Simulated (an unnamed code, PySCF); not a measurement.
C3H7B, SMILES C=CBC. Atoms are numbered in the order given.

```xyz
11

B     -0.6244    -0.0575     0.7446
H     -1.4932    -0.4463     1.4974
C      0.0873     1.2924     1.1036
H      0.8719     1.6361     0.4129
H      0.5250     1.2121     2.1164
H     -0.6734     2.0906     1.1926
C     -0.2975    -0.9300    -0.5015
C      0.6442    -0.6103    -1.4095
H     -0.8534    -1.8621    -0.6681
H      0.8625    -1.2369    -2.2820
H      1.2429     0.3025    -1.3158
```

Coordinates come from a B3LYP-D3(BJ)/def2-SVP optimisation. The structure was generated by enumeration, and PubChem lists no compound with its InChIKey, so it may never have been made. The values are those of a single conformer.

Two levels are set side by side: PBE-D3(BJ)/def2-SVP (unnamed code) and B3LYP-D3(BJ)/def2-SVP (unnamed code). Each level has its own optimised geometry; the coordinates shown are those of the second. Frequencies come from the Hessian of PySCF at each geometry. Differences are taken from unrounded values.

```json
[
 {"quantity": "mean bond length (Å)", "B3LYP-D3(BJ)": "1.229"},
 {"quantity": "bond B1–C3 (Å)", "B3LYP-D3(BJ)": "1.568"},
 {"quantity": "bond B1–C7 (Å)", "B3LYP-D3(BJ)": "1.556"},
 {"quantity": "bond C7–C8 (Å)", "B3LYP-D3(BJ)": "1.347"},
 {"quantity": "bond B1–H2 (Å)", "B3LYP-D3(BJ)": "1.214"},
 {"quantity": "bond C3–H4 (Å)", "B3LYP-D3(BJ)": "1.100"},
 {"quantity": "bond C3–H5 (Å)", "B3LYP-D3(BJ)": "1.106"},
 {"quantity": "bond C3–H6 (Å)", "B3LYP-D3(BJ)": "1.106"},
 {"quantity": "bond C7–H9 (Å)", "B3LYP-D3(BJ)": "1.098"},
 {"quantity": "bond C8–H10 (Å)", "B3LYP-D3(BJ)": "1.096"},
 {"quantity": "bond C8–H11 (Å)", "B3LYP-D3(BJ)": "1.096"},
 {"quantity": "highest harmonic wavenumber (cm⁻¹)", "B3LYP-D3(BJ)": "3209"},
 {"quantity": "mean harmonic wavenumber (cm⁻¹)", "B3LYP-D3(BJ)": "1476"},
 {"quantity": "zero-point energy (kcal/mol)", "B3LYP-D3(BJ)": "56.98"}
]
```

Task: What does PBE-D3(BJ) give, and how far is it from B3LYP-D3(BJ)? (An estimate is asked for; the answer gives what the named calculation found.)

Result: 
```
quantity                            PBE-D3(BJ)  PBE-D3(BJ) minus B3LYP-D3(BJ)
----------------------------------  ----------  -----------------------------
mean bond length (Å)                     1.236                          0.007
bond B1–C3 (Å)                           1.569                          0.001
bond B1–C7 (Å)                           1.560                          0.004
bond C7–C8 (Å)                           1.355                          0.008
bond B1–H2 (Å)                           1.224                          0.011
bond C3–H4 (Å)                           1.108                          0.007
bond C3–H5 (Å)                           1.113                          0.007
bond C3–H6 (Å)                           1.113                          0.007
bond C7–H9 (Å)                           1.106                          0.008
bond C8–H10 (Å)                          1.104                          0.008
bond C8–H11 (Å)                          1.104                          0.009
highest harmonic wavenumber (cm⁻¹)        3141                            -68
mean harmonic wavenumber (cm⁻¹)           1436                            -40
zero-point energy (kcal/mol)             55.44                          -1.53
```

GGA bonds tend to be longer and softer than those of functionals with exact exchange. Differences between two approximate levels are no errors against the true value.
